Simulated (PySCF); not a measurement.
Trends in electronic spectra. Method used: TDDFT PBE0/def2-SVPD, vertical, gas phase, core orbitals frozen in the response (PySCF 2.14.0, density-fitted response routines). Geometries: GFN2-xTB; one conformer of each isolated species. Triplets are in the Tamm–Dancoff approximation.

Task: Rank by computed lowest singlet excitation energy, highest first.
A. `C=CC/C=C/F`
B. `CC(=O)O[SiH2]C=O`
C. `C[C@H](F)C1=CC1`
D. `[SiH3]N[SiH2]P[SiH3]`
E. `C1[C@@H](CCC=1)F`
F. `C[C@@H]1C=C[C@H]1F`

Result: E (7.03 eV), F (6.81 eV), A (6.34 eV), C (6.15 eV), D (5.80 eV), B (3.19 eV).

```
              SMILES  S1 (eV)  f (S1)  HOMO (eV)  α (au)  LUMO (eV)  first f ≥ 0.01 (nm)    S1 mainly
       F[C@H]1C=CCC1     7.03   0.172      -7.56    56.6       0.06                  176    H→L (78%)
  C[C@@H]1C=C[C@H]1F     6.81   0.080      -7.78    57.0      -0.25                  182    H→L (59%)
          C=CC/C=C/F     6.34   0.096      -7.35    62.3      -0.10                  195    H→L (85%)
     C[C@H](F)C1=CC1     6.15   0.099      -7.33    58.7      -0.32                  201    H→L (83%)
[SiH3]N[SiH2]P[SiH3]     5.80   0.004      -7.34   118.4      -0.37                  209  H-1→L (78%)
    CC(=O)O[SiH2]C=O     3.19   0.001      -7.32    70.5      -1.91                    –    H→L (98%)
```

H and L stand for HOMO and LUMO; a dash means that no computed state gives the value.

- `F[C@H]1C=CCC1`: Löwdin shares by element: HOMO carbon 80% or more (atoms not listed hold the other 20%); LUMO carbon 77% or more (atoms not listed hold the other 23%).
- `C[C@@H]1C=C[C@H]1F`: Löwdin shares by element: HOMO carbon 80% or more (atoms not listed hold the other 20%); LUMO carbon 71% or more, hydrogen 6% or more (atoms not listed hold the other 23%).
- `C=CC/C=C/F`: Löwdin shares by element: HOMO carbon 67% or more, fluorine 14% (atoms not listed hold the other 19%); LUMO carbon 71% or more (atoms not listed hold the other 29%).
- `C[C@H](F)C1=CC1`: Löwdin shares by element: HOMO carbon 75% or more, hydrogen 8% or more (atoms not listed hold the other 17%); LUMO carbon 73% or more, hydrogen 7% or more (atoms not listed hold the other 19%).
- `[SiH3]N[SiH2]P[SiH3]`: Löwdin shares by element: HOMO phosphorus 59%, silicon 20% or more, hydrogen 6% or more; LUMO silicon 42%, phosphorus 14% (atoms not listed hold the other 44%).
- `CC(=O)O[SiH2]C=O`: Löwdin shares by element: HOMO oxygen 52% or more, carbon 21% or more, silicon 11%, hydrogen 10% or more; LUMO carbon 40% or more, oxygen 33% or more, silicon 13%, hydrogen 6% or more.

Run times: 6 timed runs behind this (TDDFT PBE0/def2-SVPD; inputs of 13 to 15 atoms) took 19 to 55 s of wall time each (median 31 s), on one thread of various Arm Neoverse and Intel Xeon processors (where recorded). Some hosts were shared, so the times are rough.
